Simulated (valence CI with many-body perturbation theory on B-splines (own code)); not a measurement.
**Ac17+: calculated level list**

Calculated by valence CI with perturbative core correlation (CI+MBPT): four valence electrons over a frozen Dirac-Fock core [Xe] 4f14, radial functions for each j: 7 s, 7 p, 8 d, 6 f, 4 g, 1 h, with the one-electron correlation potential Σ1, the two-electron term Σ2, the three-electron term Σ3, Breit, model QED; selected CI, second order for the rest, scaled by the run's own slope (own B-spline code, finite nucleus).

No measured levels were compared; by estimate terms of the open shell hold to 2 to 4 % of their energy, and close levels can change places. Excitations out of the core, of the other parity, are not computed and may begin above about 68.6 eV (a cautious bound); beyond it only levels of the ground parity were kept, without lifetimes.

Levels 1 to 45 of 72, with energies above the lowest level, (5d3/2^4) J=0. "Leading %" is the weight of the configuration and term that name the level; weights of strongly mixed levels are sums over their largest components and can fall short. In the jj column 3d3/2^4 stands for four electrons in 3d with j = 3/2. Lifetimes count E1, E2, E3, M1 and M2 decay at the calculated energies, and are blank where another channel may lead or the interval is too uncertain; long ones can be off by a factor of two.

```tsv
No.	Configuration	Term	J	E (eV)	Leading %	Lifetime	Second component	g	Leading jj
1	5d4	3P	0	0.00	56		32 % 5d4 5D		5d3/2^4 (96 %)
2	5d4	5D	1	5.89	65	337 μs	35 % 5d4 3P	1.499	5d3/2^3 5d5/2 (97 %)
3	5d4	5D	2	8.34	53	5.13 ms	13 % 5d4 3D	1.292	5d3/2^3 5d5/2 (82 %)
4	5d4	3F	4	8.49	29		23 % 5d4 3H	1.094	5d3/2^3 5d5/2 (96 %)
5	5d4	5D	3	9.15	31	148 ms	27 % 5d4 3F	1.190	5d3/2^3 5d5/2 (86 %)
6	5d4	5D	0	13.72	62	98.6 μs	20 % 5d4 1S		5d3/2^2 5d5/2^2 (95 %)
7	5d4	5D	2	14.20	36	162 μs	24 % 5d4 3F	1.166	5d3/2^2 5d5/2^2 (85 %)
8	5d4	5D	4	14.31	40	321 μs	40 % 5d4 3H	1.160	5d3/2^2 5d5/2^2 (95 %)
9	5d4	5D	3	14.59	44	302 μs	40 % 5d4 3G	1.128	5d3/2^2 5d5/2^2 (85 %)
10	5d4	3H	5	15.60	68	561 μs	31 % 5d4 3G	1.084	5d3/2^2 5d5/2^2 (99 %)
11	5d4	3P	1	16.12	47	233 μs	35 % 5d4 3D	1.147	5d3/2^2 5d5/2^2 (92 %)
12	5d4	3H	6	16.33	51	408 ms	48 % 5d4 1I	1.085	5d3/2^2 5d5/2^2 (98 %)
13	5d4	3F	3	17.11	44	376 μs	28 % 5d4 3D	1.106	5d3/2^2 5d5/2^2 (94 %)
14	5d4	3G	4	17.15	58	1.22 ms	36 % 5d4 1G	1.034	5d3/2^2 5d5/2^2 (97 %)
15	5d4	3D	2	17.32	34	896 μs	31 % 5d4 3F	1.101	5d3/2^2 5d5/2^2 (95 %)
16	5d4	3F	2	19.75	45	155 μs	30 % 5d4 3P	1.004	5d3/2^2 5d5/2^2 (92 %)
17	5d4	3F	4	20.29	60	373 μs	17 % 5d4 5D	1.226	5d3/2^2 5d5/2^2 (77 %)
18	5d4	3P	2	22.54	42	1.30 ms	30 % 5d4 1D	1.204	5d3/2^2 5d5/2^2 (85 %)
19	5d4	3F	3	22.55	46	102 μs	22 % 5d4 5D	1.163	5d3/2 5d5/2^3 (94 %)
20	5d4	1G	4	22.63	31	127 μs	22 % 5d4 3F	1.122	5d3/2 5d5/2^3 (76 %)
21	5d4	3D	1	23.50	59	77.1 μs	25 % 5d4 3P	0.911	5d3/2 5d5/2^3 (94 %)
22	5d4	3G	5	23.69	68	215 μs	31 % 5d4 3H	1.146	5d3/2 5d5/2^3 (99 %)
23	5d4	1I	6	23.99	51	239 μs	48 % 5d4 3H	1.079	5d3/2 5d5/2^3 (98 %)
24	5d4	3P	0	24.46	61	196 μs	38 % 5d4 1S		5d3/2 5d5/2^3 (53 %)
25	5d4	3F	2	25.26	51	114 μs	38 % 5d4 3P	1.046	5d3/2 5d5/2^3 (87 %)
26	5d4	1F	3	25.65	37	159 μs	35 % 5d4 3D	1.091	5d3/2 5d5/2^3 (96 %)
27	5d4	1S	0	27.81	72	250 μs	24 % 5d4 3P		5d3/2^2 5d5/2^2 (45 %)
28	5d4	3P	1	28.22	92	124 μs	6 % 5d4 3D	1.439	5d3/2 5d5/2^3 (97 %)
29	5d4	3F	3	28.24	66	195 μs	30 % 5d4 1F	1.063	5d3/2 5d5/2^3 (99 %)
30	5d4	1G	4	28.68	72	135 μs	20 % 5d4 3F	1.044	5d3/2 5d5/2^3 (93 %)
31	5d4	1D	2	29.22	64	161 μs	26 % 5d4 3P	1.120	5d3/2 5d5/2^3 (74 %)
32	5d4	3F	4	32.04	49	70.3 μs	22 % 5d4 1G	1.162	5d5/2^4 (94 %)
33	5d4	1D	2	34.22	45	68.5 μs	22 % 5d4 3D	1.056	5d5/2^4 (81 %)
34	5d4	1S	0	39.30	57	47.6 μs	41 % 5d4 3P		5d5/2^4 (82 %)
35	5d3.6s	5F	1	91.94	59		32 % 5d3.6s 3D	0.282	5d3/2^3 6s (92 %)
36	5d3.6s	5F	2	92.65	31		23 % 5d3.6s 3D	1.058	5d3/2^3 6s (94 %)
37	5d3.6s	5F	3	98.32	73		11 % 5d3.6s 3D	1.232	5d3/2^2 5d5/2 6s (95 %)
38	5d3.6s	5F	2	98.68	54		14 % 5d3.6s 3F	1.082	5d3/2^2 5d5/2 6s (93 %)
39	5d3.6s	5P	1	99.80	44		36 % 5d3.6s 3P	1.685	5d3/2^2 5d5/2 6s (96 %)
40	5d3.6s	3F	2	100.03	44		32 % 5d3.6s 5P	1.222	5d3/2^2 5d5/2 6s (99 %)
41	5d3.6s	5F	4	100.12	42		38 % 5d3.6s 3G	1.176	5d3/2^2 5d5/2 6s (90 %)
42	5d3.6s	3G	5	100.62	43		22 % 5d3.6s 3H	1.173	5d3/2^2 5d5/2 6s (95 %)
43	5d3.6s	3G	3	101.00	50		39 % 5d3.6s 3F	0.918	5d3/2^2 5d5/2 6s (95 %)
44	5d3.6s	3P	1	101.17	35		32 % 5d3.6s 1P	1.322	5d3/2^2 5d5/2 6s (94 %)
45	5d3.6s	3H	4	101.34	41		35 % 5d3.6s 1G	0.972	5d3/2^2 5d5/2 6s (97 %)
```

The ionisation energy to 5d3 4F_3/2 of the next ion comes out as 390.98 eV (NIST: 390 ± 3 eV (theoretical)). All 72 levels together are meant to be complete up to 68.63 eV.

Run time: the run behind this needed 5.2 min of wall time on one thread of Intel Xeon at 2.3 GHz. The host was shared with other jobs, which can slow a run.
